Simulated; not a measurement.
The aim was a calculation of C₃H₅N₂ (SMILES c1c[nH+]c[nH]1), charge +1, singlet, geometry from GFN2-xTB with B3LYP/STO-3G.

Input for the program:
Input:
```yaml
crystal:
  periodic: [false, false, false]
  atoms:
    - {symbol: C, position_ang: [0.07946949, -1.16478802, 0.15022502]}
    - {symbol: C, position_ang: [-1.06491945, -0.48299871, -0.13517729]}
    - {symbol: N, position_ang: [-0.72641908, 0.83310058, -0.22788158]}
    - {symbol: C, position_ang: [0.57646470, 0.96391590, -0.00880256]}
    - {symbol: N, position_ang: [1.07945663, -0.24278080, 0.22249073]}
    - {symbol: H, position_ang: [0.23989741, -2.21329489, 0.30144170]}
    - {symbol: H, position_ang: [-2.06571621, -0.83968609, -0.27356162]}
    - {symbol: H, position_ang: [-1.36987193, 1.58809832, -0.43172569]}
    - {symbol: H, position_ang: [1.12767963, 1.88561125, -0.01721956]}
    - {symbol: H, position_ang: [2.05065977, -0.44974202, 0.42133012]}
basis:
  gaussian:
    orbitals: STO-3G
hamiltonian:
  xc: b3lyp
total_charge: 1
accuracy: tight
```

Output, abridged:

```
Error: YAML parse error: error: line 20 column 1: unknown variant `tight`, expected one of low, medium, high
  --> <input>:20:1
   |
18 |   xc: b3lyp
19 | total_charge: 1
20 | accuracy: tight
   | ^ unknown variant `tight`, expected one of low, medium, high
```

What went wrong, and how is it mended?

accuracy has a value that isn't offered. The program stops before any SCF cycle: `Error: YAML parse error: error: line 20 column 1: unknown variant 'tight', expected one of low, medium, high`. Mend: low, medium or high.
```diff
 total_charge: 1
-accuracy: tight
```
The mended run converges to -223.75492 Eh.
